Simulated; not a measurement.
# Energy profile

The step: CH₆ClNSi ([CH3][NH][SiH2][Cl]) → CH₄ClNSi ([CH3][N][SiH][Cl]) + H₂; bonds formed: H2–H5; bonds broken: Si1–H2, N3–H5 (atoms numbered as in the saddle structure below).

| atom | x (Å) | y (Å) | z (Å) |
| --- | --- | --- | --- |
| Si1 | 0.9291 | -0.6699 | -0.5303 |
| H2 | -0.0156 | -1.0527 | -1.9659 |
| N3 | -0.3365 | 0.0960 | 0.0568 |
| C4 | -0.8759 | 0.8588 | 1.1338 |
| H5 | -0.5355 | -0.6237 | -1.3737 |
| H6 | 1.3811 | -2.0520 | -0.2353 |
| Cl7 | 2.5767 | 0.2034 | -1.3837 |
| H8 | -0.8338 | 0.3322 | 2.0956 |
| H9 | -0.3606 | 1.8187 | 1.2602 |
| H10 | -1.9291 | 1.0892 | 0.9427 |

Electronic energies by CCSD(T) at an estimated basis limit (MP2 extrapolated from triple and quadruple zeta, plus CCSD(T) − MP2 in triple zeta), on PBE0-D4/def2-TZVP structures; CH6ClNSi, singlet; no counterpoise correction. Computed with an electronic-structure code (basis: def2-TZVPP and def2-QZVPP); correlated methods freeze the cores. Extrapolation: Hartree–Fock as exp(−7.88 √X), correlation as X^−2.97.

**Question.** Give the profile in kcal/mol, counted from the start structure. (An estimate is asked for; the value comes from the calculation.)

**Answer.** Computed:
```json
{"point": "start structure", "kcal/mol": "0.00"}
{"point": "saddle", "kcal/mol": "82.16"}
{"point": "end structure", "kcal/mol": "57.05"}
{"point": "separated: CH4ClNSi (linked as [CH3][N][SiH][Cl]; Si1, N3, C4, H6, Cl7, H8, H9, H10; singlet) + H2 (H2, H5; singlet)", "kcal/mol": "57.65"}
```

The T1 diagnostic stays at or below 0.016.

For scale, one of the runs: CCSD(T)/def2-TZVPP, 230 basis functions, launched by `dft run in.yaml --threads 4 --pin off --events-out ev --progress --plain --max-ram 9574MiB`. Time: 23 s of wall clock on 4 CPU threads of an Intel Xeon 6975P-C; the host was shared. Peak host memory: 4.2 GiB.
